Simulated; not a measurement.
Cost against result

Saddle point of CH$_{6}$OSSn, singlet (CH₆OSSn ([CH3][O][SnH2][SH]) → CH₄OSn ([CH2][O][SnH2]) + H₂S; bonds formed: S2–H5; bonds broken: Sn1–S2, C4–H5; bonds weakened to dative contacts: Sn1–O3), PBE0-D4/def2-TZVP structure:

| atom | x (Å) | y (Å) | z (Å) |
| --- | --- | --- | --- |
| Sn1 | 0.0387 | -1.2608 | 1.1681 |
| S2 | 0.9243 | 1.8421 | 0.8728 |
| O3 | -0.1590 | -0.8656 | -0.8245 |
| C4 | -0.4238 | 0.3303 | -1.2619 |
| H5 | 0.3211 | 1.1770 | -0.4070 |
| H6 | 0.0762 | -3.0049 | 1.0962 |
| H7 | -1.5295 | -0.8771 | 1.8175 |
| H8 | 2.1510 | 1.3041 | 0.8010 |
| H9 | 0.0034 | 0.5900 | -2.2341 |
| H10 | -1.4027 | 0.7650 | -1.0283 |

Barriers are electronic and count from the start structure reached by relaxing down the imaginary mode.

Program: an electronic-structure code. Basis: as named in each row. Cores are frozen in the correlated methods. Filled d shells of the heavier atoms are correlated. Core potentials replace the inner electrons of the atoms past krypton. The def2 sets are not built for correlating such inner shells, so the correlated values are less sure here. B3LYP uses VWN-RPA correlation. Extrapolation: Hartree–Fock as exp(−7.88 √X), correlation as X^−2.97.

Times are rough, for one single point on 8 threads of a shared host (AMD EPYC 9R45).

The estimate by CCSD(T) at an estimated basis limit (MP2 extrapolated from triple and quadruple zeta, plus CCSD(T) − MP2 in triple zeta) is 3.405 eV.

```json
{"method": "SPW92", "basis": "def2-SVP", "time (s)": "under 1", "barrier (eV)": "2.330", "method less estimate": "-1.075"}
{"method": "PBE0-D4", "basis": "def2-SVP", "time (s)": "under 1", "barrier (eV)": "2.994", "method less estimate": "-0.411"}
{"method": "PBE-D4", "basis": "def2-SVP", "time (s)": "under 1", "barrier (eV)": "2.372", "method less estimate": "-1.032"}
{"method": "B3LYP-D4", "basis": "def2-TZVPP", "time (s)": "under 1", "barrier (eV)": "2.971", "method less estimate": "-0.434"}
{"method": "BHLYP-D4", "basis": "def2-TZVPP", "time (s)": "under 1", "barrier (eV)": "3.701", "method less estimate": "0.296"}
{"method": "SPW92", "basis": "def2-TZVPP", "time (s)": "under 1", "barrier (eV)": "2.513", "method less estimate": "-0.891"}
{"method": "PBE0-D4", "basis": "def2-TZVPP", "time (s)": "under 1", "barrier (eV)": "3.174", "method less estimate": "-0.230"}
{"method": "CAM-B3LYP-D4", "basis": "def2-TZVPP", "time (s)": "under 1", "barrier (eV)": "3.464", "method less estimate": "0.060"}
{"method": "PBE-D4", "basis": "def2-TZVPP", "time (s)": "1", "barrier (eV)": "2.567", "method less estimate": "-0.838"}
{"method": "r2SCAN0-D4", "basis": "def2-TZVPP", "time (s)": "1", "barrier (eV)": "3.369", "method less estimate": "-0.035"}
{"method": "wB97M-V", "basis": "def2-SVP", "time (s)": "1", "barrier (eV)": "3.452", "method less estimate": "0.048"}
{"method": "BLYP-D4", "basis": "def2-TZVPP", "time (s)": "1", "barrier (eV)": "2.463", "method less estimate": "-0.942"}
{"method": "PBE-QIDH", "basis": "def2-TZVPP", "time (s)": "2", "barrier (eV)": "3.572", "method less estimate": "0.167"}
{"method": "B2PLYP", "basis": "def2-TZVPP", "time (s)": "2", "barrier (eV)": "3.177", "method less estimate": "-0.228"}
{"method": "r2SCAN-D4", "basis": "def2-TZVPP", "time (s)": "2", "barrier (eV)": "2.910", "method less estimate": "-0.495"}
{"method": "wB97X-V", "basis": "def2-TZVPP", "time (s)": "2", "barrier (eV)": "3.795", "method less estimate": "0.390"}
{"method": "wB97M-V", "basis": "def2-TZVPP", "time (s)": "2", "barrier (eV)": "3.631", "method less estimate": "0.227"}
{"method": "CCSD(T)", "basis": "def2-SVP", "time (s)": "2", "barrier (eV)": "3.233", "method less estimate": "-0.172"}
{"method": "RPA on PBE", "basis": "def2-TZVPP", "time (s)": "3", "barrier (eV)": "3.194", "method less estimate": "-0.210"}
{"method": "B97M-V", "basis": "def2-TZVPP", "time (s)": "3", "barrier (eV)": "3.066", "method less estimate": "-0.338"}
{"method": "MP2", "basis": "def2-QZVPP", "time (s)": "10", "barrier (eV)": "3.334", "method less estimate": "-0.071"}
{"method": "CCSD(T)", "basis": "def2-TZVPP", "time (s)": "30", "barrier (eV)": "3.390", "method less estimate": "-0.015"}
```

All methods are single points on the PBE0-D4 structures.

T1 diagnostic: at most 0.024. The restricted Hartree–Fock reference is unstable towards an unrestricted one at one or more of these structures. A large double-excitation amplitude points to some diradical character; no triplet was computed.

Labels in which every atom is bracketed show which atoms are joined, not bond orders.
